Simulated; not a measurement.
Reactions of `C[SiH](C)[SnH3]`.

Computed with an electronic-structure code on PBE0-D4/def2-TZVP structures; ΔE is electronic, products minus reactants. CCSD(T)/CBS is the MP2 limit (def2-TZVPP, def2-QZVPP) plus CCSD(T) − MP2 in def2-TZVPP, frozen cores. This one scheme is used for every species. Functionals use def2-TZVPP. No spin–orbit coupling; open shells (•) take unrestricted orbitals. Elements past krypton have def2 core potentials. For I, Sn outer-core shells are correlated without core-valence functions, which leaves a few kJ/mol of doubt a bond. One conformer a species, not always the lowest.

```
                                                                                           reaction  HF/CBS(def2) (kcal/mol)  r2SCAN-D4 (kcal/mol)  ωB97M-V (kcal/mol)  CCSD(T)/CBS(def2) (kcal/mol)
                                                     `C[SiH](C)[SnH3]` + H₂ → `C[SiH2]C` + `[SnH4]`                     -7.0                   1.9                 0.2                           2.7
                                            `C[SiH](C)[SnH3]` → `C[SiH2][SnH3]` + `[CH2]` (triplet)                     77.1                 108.9               114.7                         114.1
                                                     `C[SiH](C)[SnH3]` + H₂ → `C[SiH2][SnH3]` + CH₄                    -12.4                  -6.2                -6.5                          -6.1
                                                            `C[SiH](C)[SnH3]` → `C[Si]C` + `[SnH4]`                     55.8                  64.9                59.3                          62.5
                                           `C[SiH](C)[SnH3]` + `CCS` → `SC[CH2][SnH3]` + `C[SiH2]C`                     11.4                  13.5                12.2                          11.9
`C[SiH](C)[SnH3]` + `[CH3][Sn]([CH3])([F])[Cl]` → `C[SiH](F)[SnH3]` + `[CH3][Sn]([CH3])([CH3])[Cl]`                    -12.7                  -9.8               -11.3                         -11.9
                                   `C[SiH](C)[SnH3]` + `CC(=N)O` → `N=C(O)[CH2][SnH3]` + `C[SiH2]C`                      8.8                  10.6                 9.6                           9.6
                                                   `C[SiH](C)[SnH3]` + HI → `C[SiH](C)I` + `[SnH4]`                    -21.0                 -17.7               -18.3                         -17.2
                                           `C[SiH](C)[SnH3]` + ethanol → `CC[O][SnH3]` + `C[SiH2]C`                     -1.8                   2.7                 2.4                           2.2
                                                         `C[SiH](C)[SnH3]` → `C[SiH]C`• + `[SnH3]`•                     47.3                  65.0                70.3                          73.2
```

Largest T1 diagnostic: 0.015, for `[SnH3]`•.

Wall times of runs on species here (2 to 14 atoms): PBE0-D4/def2-TZVPP single point (21 runs), 0.05 to 14 s each on 2 to 4 threads, plus one NVIDIA H100 GPU for 2 of the runs; B97M-V/def2-TZVPP single point (17 runs), 0.15 to 16 s each on 2 to 4 threads, plus one NVIDIA H100 GPU for one of the runs; PBE0-D4/def2-TZVP relaxation (21 runs), 0.15 to 82 s each on 2 to 4 threads, plus one NVIDIA H100 GPU for 3 of the runs; PBE0-D4/def2-TZVP vibrational analysis (17 runs), 0.15 s to 4 min each on 2 to 4 threads, plus one NVIDIA H100 GPU for one of the runs. They ran on various AMD EPYC, Arm Neoverse and Intel Xeon processors (where recorded). Some hosts and some GPUs were shared, so the times are rough. The program was a development build.
